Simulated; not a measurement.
Gas-phase electronic energies from the program, PBE0-D4/def2-TZVP geometries. CBS: MP2 limit from def2 TZ/QZ plus the TZ coupled-cluster correction, frozen cores. Double bonds are as drawn, so ΔE can hold a change between cis and trans. Functionals use def2-TZVPP. B3LYP here is the variant with VWN-RPA as its local correlation; programs differ in this. Each species was taken in one conformer, which may not be the lowest.

Consider the substitution at a C–C bond: `BNCC` + `O/C=C\Cl` → `CO/C=C/Cl` + `BNC`.

```
             level  ΔE (kJ/mol)  difference from CCSD(T)/CBS
            PBE-D4         71.0                         -2.6
         r2SCAN-D4         71.8                         -1.8
           PBE0-D4         72.6                         -1.0
          B3LYP-D4         65.4                         -8.2
           ωB97X-V         67.7                         -5.9
           ωB97M-V         70.8                         -2.8
            B2PLYP         67.0                         -6.6
               PBE         69.4                         -4.2
            r2SCAN         71.6                         -2.0
              PBE0         71.3                         -2.3
             B3LYP         62.7                        -10.9
     HF/def2-TZVPP         58.6                        -15.0
    MP2/def2-TZVPP         75.6                          2.0
SCS-MP2/def2-TZVPP         68.8                         -4.8
   CCSD/def2-TZVPP         69.0                         -4.6
CCSD(T)/def2-TZVPP         70.1                         -3.5
     HF/def2-QZVPP         58.8                        -14.8
    MP2/def2-QZVPP         77.7                          4.1
SCS-MP2/def2-QZVPP         71.0                         -2.6
      HF/CBS(def2)         58.8                        -14.8
     MP2/CBS(def2)         79.1                          5.5
    CCSD/CBS(def2)         72.5                         -1.1
       CCSD(T)/CBS         73.6                            0
```

Largest T1 diagnostic among the species: 0.012.

In def2-TZVPP, CCSD(T) changes the Hartree–Fock value by +11.4 kJ/mol (the triples alone add +1.1 kJ/mol) and MP2 changes it by +17.0 kJ/mol.

CCSD(T)/CBS has its own doubt, a few kJ/mol and more with outer-core shells, so smaller differences from it don't rank the levels.

Wall-clock times of runs on species here (7 to 12 atoms): PBE-D4/def2-TZVPP single point (4 runs), 0.9 to 3.3 s each; B3LYP-D4/def2-TZVPP single point (4 runs), 1.1 to 5.5 s each; wB97X-V/def2-TZVPP single point (4 runs), 2.5 to 10 s each; B97M-V/def2-TZVPP single point (3 runs), 2.5 to 12 s each; PBE0-D4/def2-TZVP relaxation (4 runs), 4.7 to 31 s each; PBE0-D4/def2-TZVP vibrational analysis (3 runs), 28 s to 2.9 min each. They ran on 2 to 4 threads of various Arm Neoverse and Intel Xeon processors (where recorded). Some hosts were shared with other jobs. The program was a development build.
